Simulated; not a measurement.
`COc1ccc(-c2sc(-c3sc(-c4sc(-c5sc(-c6sc(-c7sc(-c8ccc(C(F)=C(F)F)cc8)c8c7OCCO8)c7c6OCCO7)c6c5OCCO6)c5c4OCCO5)c4c3OCCO4)c3c2OCCO3)cc1`. Total charge 0; triplet. Geometry r2SCAN-D4/def2-SVP, that of the neutral singlet; atoms count from 1.

Cartesian coordinates in Å:
```
C 9.251 -7.867 10.382
O 10.193 -7.166 9.601
C 9.732 -6.233 8.730
C 10.703 -5.561 7.968
C 10.336 -4.590 7.047
C 8.976 -4.244 6.851
C 8.577 -3.231 5.884
S 6.896 -3.020 5.447
C 7.237 -1.727 4.318
C 6.190 -1.114 3.555
S 4.815 -2.053 3.004
C 4.071 -0.669 2.223
C 2.816 -0.747 1.548
S 2.083 0.631 0.742
C 0.690 -0.308 0.226
C -0.379 0.254 -0.533
S -1.771 -0.687 -1.048
C -2.499 0.687 -1.866
C -3.755 0.610 -2.539
S -4.483 1.985 -3.349
C -5.902 1.068 -3.818
C -6.959 1.685 -4.564
S -7.395 3.357 -4.302
C -8.646 3.336 -5.528
C -9.408 4.532 -5.835
C -10.556 4.491 -6.662
C -11.278 5.641 -6.956
C -10.892 6.896 -6.435
C -11.601 8.137 -6.704
F -11.129 9.234 -6.076
C -12.664 8.362 -7.505
F -13.275 7.435 -8.218
F -13.215 9.545 -7.664
C -9.753 6.942 -5.603
C -9.033 5.791 -5.314
C -8.720 2.060 -6.081
C -7.770 1.139 -5.552
O -7.634 -0.126 -6.026
C -8.781 -0.552 -6.750
C -9.198 0.509 -7.747
O -9.582 1.707 -7.074
C -5.797 -0.242 -3.366
C -4.591 -0.497 -2.664
O -4.290 -1.713 -2.132
C -5.438 -2.549 -2.015
C -6.264 -2.500 -3.286
O -6.761 -1.186 -3.514
C -1.681 1.805 -1.728
C -0.503 1.565 -0.986
O 0.424 2.532 -0.746
C 0.260 3.656 -1.607
C -1.199 4.065 -1.682
O -1.983 3.021 -2.256
C 0.815 -1.620 0.676
C 1.998 -1.865 1.408
O 2.305 -3.085 1.925
C 1.517 -4.124 1.351
C 0.057 -3.715 1.291
O -0.113 -2.587 0.437
C 4.889 0.446 2.380
C 6.067 0.204 3.134
O 6.938 1.196 3.453
C 6.779 2.335 2.616
C 5.316 2.718 2.502
O 4.572 1.672 1.882
C 8.603 -1.478 4.296
C 9.348 -2.311 5.183
O 10.703 -2.199 5.302
C 11.199 -0.985 4.747
C 10.598 -0.748 3.378
O 9.191 -0.568 3.476
C 8.018 -4.927 7.627
C 8.378 -5.909 8.551
H 9.823 -8.565 11.007
H 8.675 -7.187 11.036
H 8.544 -8.440 9.755
H 11.753 -5.829 8.115
H 11.105 -4.089 6.459
H -10.885 3.537 -7.072
H -12.158 5.557 -7.594
H -9.434 7.899 -5.186
H -8.147 5.871 -4.676
H -8.502 -1.484 -7.263
H -9.612 -0.762 -6.049
H -8.361 0.724 -8.439
H -10.071 0.186 -8.331
H -5.069 -3.567 -1.823
H -6.052 -2.221 -1.155
H -5.648 -2.821 -4.148
H -7.140 -3.160 -3.208
H 0.633 3.407 -2.619
H 0.873 4.467 -1.188
H -1.329 4.947 -2.325
H -1.577 4.298 -0.668
H 1.885 -4.353 0.332
H 1.651 -5.010 1.988
H -0.561 -4.523 0.874
H -0.306 -3.470 2.308
H 7.192 2.122 1.611
H 7.360 3.148 3.075
H 5.188 3.611 1.873
H 4.902 2.922 3.508
H 12.292 -1.090 4.689
H 10.953 -0.139 5.417
H 11.002 0.168 2.922
H 10.825 -1.608 2.717
H 6.957 -4.682 7.517
H 7.596 -6.406 9.128
```

Single mean-field runs in def2-SVP are fitted with def2-universal-jkfit. At PBE0-D4/def2-SVP a singlet of charge 0 lies 1.56 eV below the triplet at the same geometry.

Q: Estimate the Mulliken populations of the heavy atoms from the PBE0/def2-SVP orbitals of the program.

A: 
```tsv
atom	charge (e)	spin (α − β)
C1	0.11	0.00
O2	-0.34	0.00
C3	0.21	0.03
C4	-0.04	-0.02
C5	-0.03	0.03
C6	0.06	-0.03
C7	-0.14	0.10
S8	0.12	0.01
C9	-0.18	-0.07
C10	-0.18	0.23
S11	0.17	0.02
C12	-0.14	-0.08
C13	-0.12	0.30
S14	0.18	0.03
C15	-0.13	0.12
C16	-0.13	0.15
S17	0.17	0.04
C18	-0.12	0.29
C19	-0.14	-0.06
S20	0.16	0.03
C21	-0.18	0.24
C22	-0.18	-0.08
S23	0.13	0.02
C24	-0.15	0.10
C25	0.07	-0.04
C26	-0.03	0.04
C27	-0.02	-0.03
C28	-0.04	0.05
C29	0.18	-0.02
F30	-0.21	0.00
C31	0.33	0.03
F32	-0.16	0.00
F33	-0.15	0.00
C34	-0.02	-0.03
C35	-0.06	0.04
C36	0.14	-0.05
C37	0.21	0.09
O38	-0.33	0.01
C39	0.13	0.00
C40	0.14	0.00
O41	-0.36	0.00
C42	0.22	-0.09
C43	0.11	0.18
O44	-0.35	0.03
C45	0.14	0.00
C46	0.13	0.00
O47	-0.33	-0.01
C48	0.14	-0.03
C49	0.15	0.12
O50	-0.35	0.02
C51	0.14	0.00
C52	0.14	0.00
O53	-0.35	0.01
C54	0.14	0.14
C55	0.14	-0.05
O56	-0.35	0.00
C57	0.14	0.00
C58	0.14	0.00
O59	-0.35	0.03
C60	0.11	0.18
C61	0.22	-0.10
O62	-0.33	-0.01
C63	0.13	0.00
C64	0.14	0.00
O65	-0.35	0.03
C66	0.21	0.09
C67	0.13	-0.05
O68	-0.36	0.00
C69	0.14	0.00
C70	0.13	0.00
O71	-0.33	0.01
C72	-0.06	0.03
C73	-0.11	-0.02
```
Mulliken values depend strongly on the basis.

Q: Where does the spin sit?

A: Summed by element: C 1.73, O 0.12, S 0.14, F 0.00, H 0.01, of 2 unpaired in all. Largest on single atoms: C13 0.30, C18 0.29, C21 0.24.

Q: And the Mayer bond orders between heavy atoms (over 0.3, the first 40 of 86)?

A: C1–O2 0.95 (1.41 Å); O2–C3 1.11 (1.36 Å); C3–C4 1.34 (1.41 Å); C3–C73 1.30 (1.40 Å); C4–C5 1.42 (1.39 Å); C5–C6 1.33 (1.42 Å); C6–C7 1.12 (1.46 Å); C6–C72 1.34 (1.41 Å); C7–S8 1.09 (1.75 Å); C7–C67 1.49 (1.39 Å); S8–C9 1.10 (1.75 Å); C9–C10 1.14 (1.43 Å); C9–C66 1.48 (1.39 Å); C10–S11 1.08 (1.75 Å); C10–C61 1.44 (1.39 Å); S11–C12 1.07 (1.75 Å); C12–C13 1.35 (1.43 Å); C12–C60 1.35 (1.39 Å); C13–S14 1.04 (1.76 Å); C13–C55 1.30 (1.39 Å); S14–C15 1.03 (1.76 Å); C15–C16 1.45 (1.43 Å); C15–C54 1.26 (1.39 Å); C16–S17 1.02 (1.76 Å); C16–C49 1.25 (1.39 Å); S17–C18 1.04 (1.76 Å); C18–C19 1.37 (1.43 Å); C18–C48 1.28 (1.39 Å); C19–S20 1.06 (1.75 Å); C19–C43 1.34 (1.39 Å); S20–C21 1.07 (1.75 Å); C21–C22 1.15 (1.43 Å); C21–C42 1.42 (1.39 Å); C22–S23 1.10 (1.75 Å); C22–C37 1.47 (1.39 Å); S23–C24 1.09 (1.75 Å); C24–C25 1.14 (1.45 Å); C24–C36 1.46 (1.39 Å); C25–C26 1.33 (1.42 Å); C25–C35 1.30 (1.41 Å).
